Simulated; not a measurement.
A set of 12 reactions (hydrolysis), with CCSD(T)/CBS values in kJ/mol:

| reaction | ΔE |
| --- | --- |
| `OCBBCl` + H₂O → `OBCO` + `BCl` | -157.0 |
| `NCBBr` + H₂O → `OCBBr` + NH₃ | 16.0 |
| `FC(F)(F)Cl` + H₂O → `OC(F)(F)Cl` + H–F | -9.8 |
| `C=NBC[SiH3]` + H₂O → `OBC[SiH3]` + `C=N` | -34.3 |
| `[CH3][Al]([CH3])[N]=C=O` + H₂O → `[CH3][Al]([CH3])[OH]` + `N=C=O` | 16.2 |
| `C[NH][InH][F]` + H₂O → `[OH][InH][F]` + CH₃NH₂ | -7.4 |
| `C[SiH2]/C=C/[SiH3]` + H₂O → `O[SiH2]/C=C/[SiH3]` + CH₄ | -94.0 |
| `O=C=N[Si](Cl)(Cl)Cl` + H₂O → `O[Si](Cl)(Cl)Cl` + `N=C=O` | -11.9 |
| `S[PH][GaH2]` + H₂O → `OPS` + `[GaH3]` | 63.2 |
| `N#CCCC#N` + H₂O → `N#CCCO` + `C#N` | 71.6 |
| `OCOB[SiH3]` + H₂O → `OBOCO` + SiH₄ | -154.4 |
| `N[SiH2][SiH2]Cl` + H₂O → `O[SiH2][SiH2]Cl` + NH₃ | -37.4 |

Isolated molecules relaxed with PBE0-D4/def2-TZVP; ΔE leaves out vibrations. CCSD(T)/CBS is the MP2 limit (def2-TZVPP, def2-QZVPP) plus CCSD(T) − MP2 in def2-TZVPP, frozen cores. This one scheme is used for every species. Double bonds are as drawn, so ΔE can hold a change between cis and trans. DFT in def2-TZVPP. B3LYP here is the variant with VWN-RPA as its local correlation; programs differ in this. def2 core potentials past Kr. For Br, Ga, In outer-core shells are correlated without core-valence functions, which leaves a few kJ/mol of doubt a bond. Scalar relativity is left out up to krypton. One conformer a species, not always the lowest. Close contacts that the SMILES don't draw, and that count in the energies: B···O 1.69 Å in `OCBBCl`; Ga···S 2.53 Å in `S[PH][GaH2]`.

**Question.** Give the mean, mean absolute and largest difference (level minus CCSD(T)/CBS, kJ/mol) for: PBE-D4, r2SCAN-D4, B3LYP-D4, ωB97X-V, ωB97M-V, B2PLYP, PBE0, HF/def2-TZVPP, MP2/def2-TZVPP, CCSD/def2-TZVPP, CCSD(T)/def2-TZVPP, HF/def2-QZVPP, MP2/def2-QZVPP, HF/CBS(def2). (Best estimate.)

**Answer.** The calculation gave: 
| level | mean | mean absolute | largest |
| --- | --- | --- | --- |
| PBE-D4 | 1.6 | 5.8 | 14.6 |
| r2SCAN-D4 | -3.2 | 5.8 | -7.7 |
| B3LYP-D4 | -4.7 | 6.3 | -17.7 |
| ωB97X-V | -5.5 | 6.1 | -20.8 |
| ωB97M-V | -5.1 | 5.7 | -17.4 |
| B2PLYP | -6.9 | 7.5 | -18.0 |
| PBE0 | -1.3 | 3.5 | -6.5 |
| HF/def2-TZVPP | -16.3 | 18.7 | -48.7 |
| MP2/def2-TZVPP | -0.6 | 2.3 | -9.8 |
| CCSD/def2-TZVPP | -4.1 | 4.3 | -9.5 |
| CCSD(T)/def2-TZVPP | -2.4 | 2.6 | -5.2 |
| HF/def2-QZVPP | -16.5 | 19.1 | -50.2 |
| MP2/def2-QZVPP | 0.7 | 2.7 | -7.0 |
| HF/CBS(def2) | -16.6 | 19.2 | -50.8 |

The largest T1 diagnostic in the set is 0.018, for `N=C=O` (customary mark 0.02).

CCSD(T)/CBS is a level of theory with its own doubt, and the functionals carry their triple-zeta basis error, so these figures describe this set and don't rank the functionals.

Wall-clock times of runs on species here (2 to 15 atoms): PBE-D4/def2-TZVPP single point (35 runs), 0.2 to 5.5 s each on 2 to 4 threads; B3LYP-D4/def2-TZVPP single point (35 runs), 0.25 to 10 s each on 2 to 4 threads; wB97X-V/def2-TZVPP single point (35 runs), 0.4 to 18 s each on 2 to 4 threads; CCSD(T)/def2-QZVPP single point (11 runs), 0.75 to 29 s each on 2 threads, plus one NVIDIA H100 GPU for one of the runs; MP2/def2-QZVPP single point (24 runs), 4.9 to 44 s each on 2 to 4 threads; PBE0-D4/def2-TZVP vibrational analysis (31 runs), 0.8 s to 4.7 min each on 2 to 4 threads. They ran on various AMD EPYC, Arm Neoverse and Intel Xeon processors (where recorded). Some hosts and some GPUs were shared, and the program was a development build.
